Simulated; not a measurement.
A set of 12 reactions (group exchange), with CCSD(T)/CBS values in kJ/mol:

```
                                                                       reaction      ΔE
                            `N=C(Br)C=O` + `OB[SiH3]` → `O=C[SiH2]BO` + `N=CBr`     4.6
`C#[C][Ga]([CH3])[C]#C` + `[NH2][InH2]` → `C#[C][InH][NH2]` + `C#[C][GaH][CH3]`    12.0
                            `CC[NH][GaH2]` + `FCCl` → `CC(F)Cl` + `C[NH][GaH2]`   -15.0
           `[SiH3][GeH2][B](Cl)Cl` + `CNNC` → `CNB(Cl)Cl` + `C[NH][GeH2][SiH3]`  -273.6
                `[CH3][GeH2][Se]C` + `C#CCC` → `C[CH2][GeH2][CH3]` + `C#C[Se]C`    89.9
                 `[BH2][AlH][O][SiH3]` + `CBOC` → `BB(C)OC` + `[AlH2][O][SiH3]`     0.2
                            `[SiH3]OBCl` + `[ZnH2]` → `Cl[BH][ZnH]` + `O[SiH3]`   163.0
                        `CB/C=C/[SiH3]` + `CCC=O` → `B/C=C/[SiH3]` + `CCC(C)=O`    15.0
                          `C[SiH2][SiH2]Br` + `C#N` → `C[SiH2]C#N` + `[SiH3]Br`   -42.5
                    `B[AsH]CO` + `F[SiH2][SeH]` → `B[SiH](F)[SeH]` + `OC[AsH2]`    36.3
                               `CC[SiH2][SeH]` + CH₃SH → `SC[SiH2][SeH]` + `CC`     0.5
                     `[GaH2][CH]1CO1` + `C[SiH2]F` → `F[SiH2][GaH2]` + `CC1CO1`    13.0
```

Isolated molecules relaxed with PBE0-D4/def2-TZVP; ΔE leaves out vibrations. CCSD(T)/CBS adds triple-zeta CCSD(T) − MP2 to the extrapolated MP2 energy (def2 sets, frozen cores). This one scheme is used for every species. Double bonds are as drawn, so ΔE can hold a change between cis and trans. Functionals use def2-TZVPP. B3LYP here is the variant with VWN-RPA as its local correlation; programs differ in this. Elements past krypton have def2 core potentials. For As, Br, Ga, Ge, In, Se outer-core shells are correlated without core-valence functions, which leaves a few kJ/mol of doubt a bond. Scalar relativity is left out up to krypton. Each species was taken in one conformer, which may not be the lowest. Close contacts that the SMILES don't draw, and that count in the energies: Se···B 2.25 Å in `B[SiH](F)[SeH]`.

Task: Give the mean, mean absolute and largest difference (level minus CCSD(T)/CBS, kJ/mol) for: r2SCAN-D4, PBE0-D4, B3LYP-D4, ωB97M-V, B2PLYP, PBE, r2SCAN, HF/def2-TZVPP, MP2/def2-TZVPP, SCS-MP2/def2-TZVPP, CCSD(T)/def2-TZVPP, HF/def2-QZVPP, SCS-MP2/def2-QZVPP, CCSD/CBS(def2). (Estimate.)

Result: Computed: 
```
             level  mean  mean absolute  largest
         r2SCAN-D4  -0.5            4.7    -18.6
           PBE0-D4  -0.3            5.6    -21.2
          B3LYP-D4   0.3            3.2      9.1
           ωB97M-V  -0.8            2.7     -8.2
            B2PLYP  -0.3            2.3     -7.5
               PBE  -1.7            7.6    -33.1
            r2SCAN  -0.6            4.5    -18.5
     HF/def2-TZVPP   3.8           12.8     48.2
    MP2/def2-TZVPP  -0.7            4.5    -12.2
SCS-MP2/def2-TZVPP  -0.4            4.7    -11.3
CCSD(T)/def2-TZVPP  -0.2            1.9     -5.0
     HF/def2-QZVPP   3.6           13.0     48.9
SCS-MP2/def2-QZVPP  -0.4            4.2    -11.5
    CCSD/CBS(def2)   0.5            1.6      7.8
```

The largest T1 diagnostic in the set is 0.017, for `O=C[SiH2]BO` (customary mark 0.02).

CCSD(T)/CBS is a level of theory with its own doubt, and the functionals carry their triple-zeta basis error, so these figures describe this set and don't rank the functionals.

Wall times of runs on species here (3 to 14 atoms): PBE0-D4/def2-TZVPP single point (48 runs), 0.3 to 8.5 s each on 2 to 4 threads, plus one NVIDIA H100 GPU for one of the runs; r2SCAN-D4/def2-TZVPP single point (48 runs), 0.6 to 11 s each on 2 to 4 threads, plus one NVIDIA H100 GPU for one of the runs; wB97M-V/def2-TZVPP single point (48 runs), 0.95 to 26 s each on 2 to 4 threads, plus one NVIDIA H100 GPU for one of the runs; CCSD(T)/def2-QZVPP single point (6 runs), 3.6 s to 4.8 min each on 2 to 4 threads, plus one NVIDIA H100 GPU for one of the runs; PBE0-D4/def2-TZVP relaxation (47 runs), 1.3 s to 1.7 min each on 2 to 4 threads, plus one NVIDIA H100 GPU for one of the runs; PBE0-D4/def2-TZVP vibrational analysis (40 runs), 3.6 s to 7.1 min each on 2 to 4 threads. They ran on various AMD EPYC, Arm Neoverse and Intel Xeon processors (where recorded). Some hosts and some GPUs were shared, so the times are rough. The program was a development build.
